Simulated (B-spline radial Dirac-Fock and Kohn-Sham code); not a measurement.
**Binding energies of Fr⁷⁹⁺**

System: francium as Fr⁷⁹⁺, [He] 2s2 2p4; nuclear rms radius 5.6951 fm (A = 223).

Input of the calculation (task.json; shells as n, l, electrons):

```json
{"items": [{
  "Z": 87,
  "q": 79,
  "cfg": [[1, 0, 2], [2, 0, 2], [2, 1, 4]],
  "A": 223,
  "rrms": 5.6951,
  "do": ["binding"]
}]}
```

Command: `python xray_run.py task.json out`

Level of theory: Dirac-Fock (average of configuration) total-energy differences with a finite nucleus, the Breit interaction including its frequency dependence, and self-energy and vacuum-polarisation corrections; a radial finite-basis atomic code. Correlation energy is missing from these numbers. Energies are counted from the vacuum level.

All terms are in eV, carry their sign (relaxation lowers the binding energy) and add up to the binding energy; ⟨r⟩ is the mean radius of the orbital in the initial state.

```
 subshell  −ε (Koopmans)  relaxation    Breit  self-energy  vacuum polarisation  binding energy  ⟨r⟩ (bohr)
   K (1s)       110744.8      -20.00  -352.37      -275.55                63.49        110160.3       0.015
  L1 (2s)        26775.0       -2.14   -41.39       -45.99                10.06         26695.6       0.060
L2,3 (2p)        24238.1       -2.58   -44.83        -4.72                 0.26         24186.2       0.058
```

For the deepest level, K (1s), the Breit terms make up -0.320 % of the binding energy, QED -0.193 % and orbital relaxation -0.018 %.

Going to the tabulated ground configuration of the next ion removes an electron from L2,3 (2p), computed at 24186.2 eV. NIST lists 23170 ± 140 eV as the ionisation energy of this species (theoretical), -1016.24 eV from the computed value. Where a p, d or f shell is open in either ion the computed value averages over both j values and all terms, while the table refers to the lowest levels; that difference holds spin-orbit splitting (largest in heavy or highly charged ions), term energies where several electrons share open shells, and correlation, and it can reach 10 % or more.
